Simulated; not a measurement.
A set of 12 reactions (substitution), with CCSD(T)/CBS values in kJ/mol:

```tsv
reaction	ΔE
`C[O][Ga]([OH])[SH]` + `[OH][Mg][F]` → `C[O][Mg][F]` + `[OH][Ga]([OH])[SH]`	-1.5
`NC(O)[SiH2]S` + CH₃OH → `COC(N)O` + `[SiH3]S`	4.3
`CBCNC` + `S[S][GeH3]` → `CS[S][GeH3]` + `CBCN`	-32.3
`FCC(F)(F)COC(F)(F)F` + H–F → `FCOC(F)(F)F` + `FCC(F)F`	50.3
`O=[CH][SnH2][GeH3]` + `OB(O)S` → `O=COB(O)S` + `[GeH3][SnH3]`	-46.1
`FCC(F)CF` + `CBN` → `CBNCF` + `FCCF`	14.0
`CCCCO` + H–F → `OCCCF` + CH₄	35.3
`CC(O)[SiH2]O` + `O[SiH2][NH][GeH3]` → `CO[SiH2][NH][GeH3]` + `OC[SiH2]O`	70.3
`Br/C=N\C1=N[SiH2]1` + H₂S → `SC1=N[SiH2]1` + `N=CBr`	1.7
`C[SiH](O)S[SiH3]` + `OC(F)(F)Cl` → `COC(F)(F)Cl` + `O[SiH2]S[SiH3]`	93.9
`CN([SiH3])[SiH2]F` + `N[SiH](F)Br` → `CN[SiH](F)Br` + `F[SiH2]N[SiH3]`	-3.6
`CBCNC` + H₂Se → `CNC[SeH]` + `BC`	48.9
```

Calculated with an electronic-structure code (gas phase, PBE0-D4/def2-TZVP geometries, no zero-point term in ΔE). CCSD(T)/CBS adds triple-zeta CCSD(T) − MP2 to the extrapolated MP2 energy (def2 sets, frozen cores). This one scheme is used for every species. DFT in def2-TZVPP. B3LYP here is the variant with VWN-RPA as its local correlation; programs differ in this. def2 core potentials past Kr. For Br, Ga, Ge, Mg, Se, Sn outer-core shells are correlated without core-valence functions, which leaves a few kJ/mol of doubt a bond. Scalar relativity is left out up to krypton. One conformer a species, not always the lowest.

Problem. Give the mean, mean absolute and largest difference (level minus CCSD(T)/CBS, kJ/mol) for: PBE-D4, PBE0-D4, B3LYP-D4, ωB97X-V, B2PLYP, PBE, PBE0, HF/def2-TZVPP, CCSD/def2-TZVPP, HF/def2-QZVPP, MP2/def2-QZVPP, SCS-MP2/def2-QZVPP, HF/CBS(def2), MP2/CBS(def2). (An estimate is asked.)

Solution. The calculation gave: 
```tsv
level	mean	mean absolute	largest
PBE-D4	-2.6	4.9	-16.0
PBE0-D4	-2.4	4.1	-11.5
B3LYP-D4	-4.4	5.6	-17.1
ωB97X-V	-4.8	5.9	-15.2
B2PLYP	-5.4	5.6	-17.7
PBE	-5.1	5.5	-23.3
PBE0	-4.6	5.1	-18.0
HF/def2-TZVPP	-13.0	13.8	-31.8
CCSD/def2-TZVPP	-2.5	3.6	-8.3
HF/def2-QZVPP	-13.0	13.8	-32.0
MP2/def2-QZVPP	1.7	3.1	7.5
SCS-MP2/def2-QZVPP	-1.8	1.8	-6.4
HF/CBS(def2)	-13.1	13.8	-32.0
MP2/CBS(def2)	2.4	3.7	8.8
```

The largest T1 diagnostic in the set is 0.016, for `SC1=N[SiH2]1` (customary mark 0.02).

CCSD(T)/CBS is a level of theory with its own doubt, and the functionals carry their triple-zeta basis error, so these figures describe this set and don't rank the functionals.

Wall-clock times of runs on species here (2 to 15 atoms): PBE-D4/def2-TZVPP single point (46 runs), 0.2 to 10 s each on 2 to 4 threads, plus one NVIDIA H100 GPU for 2 of the runs; wB97X-V/def2-TZVPP single point (46 runs), 0.4 to 21 s each on 2 to 4 threads, plus one NVIDIA H100 GPU for 2 of the runs; MP2/def2-QZVPP single point (36 runs), 5.5 to 55 s each on 2 to 4 threads, plus one NVIDIA H100 GPU for 3 of the runs; PBE0-D4/def2-TZVP vibrational analysis (36 runs), 1.2 s to 3.7 min each on 2 to 4 threads, plus one NVIDIA H100 GPU for 2 of the runs. They ran on various AMD EPYC, Arm Neoverse and Intel Xeon processors (where recorded). Some hosts and some GPUs were shared, and the program was a development build.
